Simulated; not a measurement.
## Molecular dynamics of AlW₁₆Cl₃

Input file:

```yaml
accuracy: low
crystal:
  lattice:
    - [6.32, 0.0, 0.0]
    - [0.0, 6.32, 0.0]
    - [0.0, 0.0, 19.74]
  atoms:
    - { symbol: W, position: [0.25, 0.25, 0.0506586] }
    - { symbol: W, position: [0.75, 0.25, 0.0506586] }
    - { symbol: W, position: [0.25, 0.75, 0.0506586] }
    - { symbol: W, position: [0.75, 0.75, 0.0506586] }
    - { symbol: W, position: [0.0, 0.0, 0.1306991] }
    - { symbol: W, position: [0.5, 0.0, 0.1306991] }
    - { symbol: W, position: [0.0, 0.5, 0.1306991] }
    - { symbol: W, position: [0.5, 0.5, 0.1306991] }
    - { symbol: W, position: [0.25, 0.25, 0.2107396] }
    - { symbol: W, position: [0.75, 0.25, 0.2107396] }
    - { symbol: W, position: [0.25, 0.75, 0.2107396] }
    - { symbol: W, position: [0.75, 0.75, 0.2107396] }
    - { symbol: W, position: [0.0, 0.0, 0.2907801] }
    - { symbol: W, position: [0.5, 0.0, 0.2907801] }
    - { symbol: W, position: [0.0, 0.5, 0.2907801] }
    - { symbol: W, position: [0.5, 0.5, 0.2907801] }
    - { symbol: Al, position: [0.6692856, 0.8170587, 0.5108623] }
    - { symbol: Cl, position: [0.7711592, 0.505773, 0.5265918] }
    - { symbol: Cl, position: [0.8879222, 1.060924, 0.5265918] }
    - { symbol: Cl, position: [0.3487755, 0.884479, 0.5265918] }
basis:
  ecutwfc: 420.0
kpoints:
  mp_grid: { grid: [2, 2, 1] }
hamiltonian:
  xc: pbe
  pseudopotentials: { kind: paw, paw: { folder: soft_1 } }
scf:
  occupations: { method: fermi_dirac, width: 0.05 }
  lower_state_search: "off"
md:
  timestep: 2
  n_steps: 500
  ensemble: nve
  initial_velocities: zero
  seed: 490409
  initial_site_velocities:
    - { site: 16, velocity: [0.004891, 0.0, -0.005829] }
    - { site: 17, velocity: [0.004891, 0.0, -0.005829] }
    - { site: 18, velocity: [0.004891, 0.0, -0.005829] }
    - { site: 19, velocity: [0.004891, 0.0, -0.005829] }
  constraints: [{ sites: [0, 1, 2, 3] }]
```

Launched with:

```bash
$ dft run input.yaml --threads 4 --pin off --max-ram 10240MiB --backend cpu --events-out ev --progress --plain --runs-dir out
```

It starts from an unrelaxed structure (largest force component 1.82 eV/Å).

Output, in part (step lines):

```
md step     0: t =     0.00 fs  T =   193.4 K  F+E_penalty+E_count = -169934.98756324 eV  E_kin = 0.400049 eV  conserved = -169934.58751388 eV  (14 SCF iters)
md step     1: t =     2.00 fs  T =   197.0 K  F+E_penalty+E_count = -169934.99497467 eV  E_kin = 0.407452 eV  conserved = -169934.58752312 eV  (7 SCF iters)
md step     2: t =     4.00 fs  T =   205.1 K  F+E_penalty+E_count = -169935.01168803 eV  E_kin = 0.424143 eV  conserved = -169934.58754522 eV  (7 SCF iters)
md step     3: t =     6.00 fs  T =   217.5 K  F+E_penalty+E_count = -169935.03735618 eV  E_kin = 0.449778 eV  conserved = -169934.58757856 eV  (7 SCF iters)
md step     4: t =     8.00 fs  T =   233.9 K  F+E_penalty+E_count = -169935.07144815 eV  E_kin = 0.483826 eV  conserved = -169934.58762166 eV  (8 SCF iters)
md step     5: t =    10.00 fs  T =   254.1 K  F+E_penalty+E_count = -169935.11327426 eV  E_kin = 0.525602 eV  conserved = -169934.58767267 eV  (3 SCF iters)
md step     6: t =    12.00 fs  T =   277.7 K  F+E_penalty+E_count = -169935.16201861 eV  E_kin = 0.574289 eV  conserved = -169934.58772944 eV  (3 SCF iters)
md step     7: t =    14.00 fs  T =   304.1 K  F+E_penalty+E_count = -169935.21677605 eV  E_kin = 0.628986 eV  conserved = -169934.58778960 eV  (3 SCF iters)
[... lines left out ...]
md step   500: t =  1000.00 fs  T =  1660.4 K  F+E_penalty+E_count = -169938.02370987 eV  E_kin = 3.433875 eV  conserved = -169934.58983518 eV  (9 SCF iters)
```

The steps, from the saved trajectory:

```json
{"time (fs)": "0", "T (K)": "193", "potential energy less start (eV)": "0.000", "conserved less start (meV/atom)": "0.00"}
{"time (fs)": "32", "T (K)": "600", "potential energy less start (eV)": "-0.842", "conserved less start (meV/atom)": "-0.04"}
{"time (fs)": "64", "T (K)": "704", "potential energy less start (eV)": "-1.057", "conserved less start (meV/atom)": "-0.04"}
{"time (fs)": "96", "T (K)": "439", "potential energy less start (eV)": "-0.508", "conserved less start (meV/atom)": "-0.01"}
{"time (fs)": "128", "T (K)": "704", "potential energy less start (eV)": "-1.056", "conserved less start (meV/atom)": "-0.03"}
{"time (fs)": "160", "T (K)": "888", "potential energy less start (eV)": "-1.438", "conserved less start (meV/atom)": "-0.04"}
{"time (fs)": "192", "T (K)": "892", "potential energy less start (eV)": "-1.445", "conserved less start (meV/atom)": "-0.01"}
{"time (fs)": "224", "T (K)": "1440", "potential energy less start (eV)": "-2.580", "conserved less start (meV/atom)": "-0.06"}
{"time (fs)": "256", "T (K)": "1768", "potential energy less start (eV)": "-3.258", "conserved less start (meV/atom)": "-0.14"}
{"time (fs)": "288", "T (K)": "831", "potential energy less start (eV)": "-1.318", "conserved less start (meV/atom)": "0.01"}
{"time (fs)": "320", "T (K)": "1383", "potential energy less start (eV)": "-2.462", "conserved less start (meV/atom)": "-0.06"}
{"time (fs)": "352", "T (K)": "1476", "potential energy less start (eV)": "-2.656", "conserved less start (meV/atom)": "-0.16"}
{"time (fs)": "384", "T (K)": "1381", "potential energy less start (eV)": "-2.459", "conserved less start (meV/atom)": "-0.15"}
{"time (fs)": "416", "T (K)": "1432", "potential energy less start (eV)": "-2.564", "conserved less start (meV/atom)": "-0.12"}
{"time (fs)": "448", "T (K)": "1173", "potential energy less start (eV)": "-2.026", "conserved less start (meV/atom)": "-0.06"}
{"time (fs)": "480", "T (K)": "1317", "potential energy less start (eV)": "-2.326", "conserved less start (meV/atom)": "-0.08"}
{"time (fs)": "512", "T (K)": "1200", "potential energy less start (eV)": "-2.083", "conserved less start (meV/atom)": "-0.07"}
{"time (fs)": "544", "T (K)": "1360", "potential energy less start (eV)": "-2.414", "conserved less start (meV/atom)": "-0.08"}
{"time (fs)": "576", "T (K)": "1351", "potential energy less start (eV)": "-2.396", "conserved less start (meV/atom)": "-0.08"}
{"time (fs)": "608", "T (K)": "1115", "potential energy less start (eV)": "-1.907", "conserved less start (meV/atom)": "-0.06"}
{"time (fs)": "640", "T (K)": "1082", "potential energy less start (eV)": "-1.838", "conserved less start (meV/atom)": "-0.06"}
{"time (fs)": "672", "T (K)": "909", "potential energy less start (eV)": "-1.481", "conserved less start (meV/atom)": "-0.02"}
{"time (fs)": "704", "T (K)": "1281", "potential energy less start (eV)": "-2.250", "conserved less start (meV/atom)": "-0.05"}
{"time (fs)": "736", "T (K)": "1589", "potential energy less start (eV)": "-2.888", "conserved less start (meV/atom)": "-0.05"}
{"time (fs)": "768", "T (K)": "1540", "potential energy less start (eV)": "-2.785", "conserved less start (meV/atom)": "-0.04"}
{"time (fs)": "800", "T (K)": "1016", "potential energy less start (eV)": "-1.701", "conserved less start (meV/atom)": "0.02"}
{"time (fs)": "832", "T (K)": "1290", "potential energy less start (eV)": "-2.271", "conserved less start (meV/atom)": "-0.13"}
{"time (fs)": "864", "T (K)": "997", "potential energy less start (eV)": "-1.663", "conserved less start (meV/atom)": "-0.04"}
{"time (fs)": "896", "T (K)": "942", "potential energy less start (eV)": "-1.548", "conserved less start (meV/atom)": "-0.02"}
{"time (fs)": "928", "T (K)": "1228", "potential energy less start (eV)": "-2.141", "conserved less start (meV/atom)": "-0.03"}
{"time (fs)": "960", "T (K)": "1418", "potential energy less start (eV)": "-2.534", "conserved less start (meV/atom)": "-0.07"}
{"time (fs)": "992", "T (K)": "1611", "potential energy less start (eV)": "-2.933", "conserved less start (meV/atom)": "-0.11"}
```

All steps were run. The conserved energy stayed within 0.22 meV per atom of its start (net change -0.12 meV per atom), so the integration is sound. A run of 1 ps of so small a system gives no equilibrium averages. Limits of this set-up: coarse k mesh, thin slab, slab without dipole correction, no dispersion correction for a molecule that may bind weakly, low accuracy level.

Mean squared displacements from the first frame to the last: W 0.04 Å², Al 30.44 Å², Cl 21.31 Å².

Last frame:

```xyz
20
Lattice="6.3200 0.0000 0.0000 0.0000 6.3200 0.0000 0.0000 0.0000 19.7400" Properties=species:S:1:pos:R:3
W 1.580 1.580 1.000
W 4.740 1.580 1.000
W 1.580 4.740 1.000
W 4.740 4.740 1.000
W -0.028 0.005 2.476
W 3.082 -0.093 2.381
W -0.131 3.159 2.561
W 3.026 3.162 2.448
W 1.449 1.612 4.277
W 4.747 1.582 4.044
W 1.592 4.691 4.215
W 4.635 4.617 4.148
W -0.161 0.221 5.724
W 3.288 0.103 5.428
W -0.140 3.505 5.852
W 3.106 2.988 5.511
Al 0.994 1.419 7.647
Cl 6.002 4.650 7.924
Cl 10.555 7.708 7.415
Cl 1.635 1.195 9.699
```

Run time: 14 min on 4 threads of AMD EPYC 9R45 96-Core Processor (Zen 5), with other jobs on the host, peak memory 2.6 GiB.
